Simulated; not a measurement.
Exchange energies: the exact (Fock) value of the Kohn-Sham orbitals and density-functional approximations, as 100 (|E| - |E exact|)/|E exact|, negative where the magnitude is too small. Species: Mc [Rn] 5f14 6d10 7s2 7p3; Rn3+ [Hg] 6p3; Tc [Kr] 4d5 5s2; Ce4+ [Xe]. Calculated with a radial shooting solver on a logarithmic mesh with Libxc functionals: non-relativistic Kohn-Sham, exchange-only LDA, spin-polarised, spherical densities, point nucleus. Every spin shell is full or empty, so the densities are truly spherical. Functionals are evaluated on that one density, not self-consistently.

\begin{tabular}{lrrrr}
functional & Mc & Rn3+ & Tc & Ce4+ \\ \hline
exact (hartree) & -620.246 & -386.368 & -124.147 & -198.439 \\
LDA & -3.25 & -3.72 & -5.13 & -4.59 \\
B88 & +0.01 & +0.03 & +0.07 & +0.03 \\
revPBE & -0.30 & -0.29 & -0.23 & -0.29 \\
RPBE & -0.27 & -0.26 & -0.17 & -0.24 \\
PW91 & 0.00 & +0.01 & +0.04 & 0.00 \\
AM05 & -3.11 & -3.53 & -4.75 & -4.30 \\
G96 & +0.45 & +0.44 & +0.37 & +0.38 \\
EV93 & -0.63 & -0.56 & -0.15 & -0.38 \\
APBE & +0.14 & +0.20 & +0.39 & +0.29 \\
TPSS & -0.53 & -0.47 & -0.19 & -0.33 \\
MS2 & -0.71 & -0.70 & -0.50 & -0.62 \\
TASK & -1.61 & -1.78 & -2.33 & -2.17 \\
\end{tabular}

Cost: 4 timed runs behind this took 0.19 to 0.34 s of wall time each, on one thread (processor not recorded).
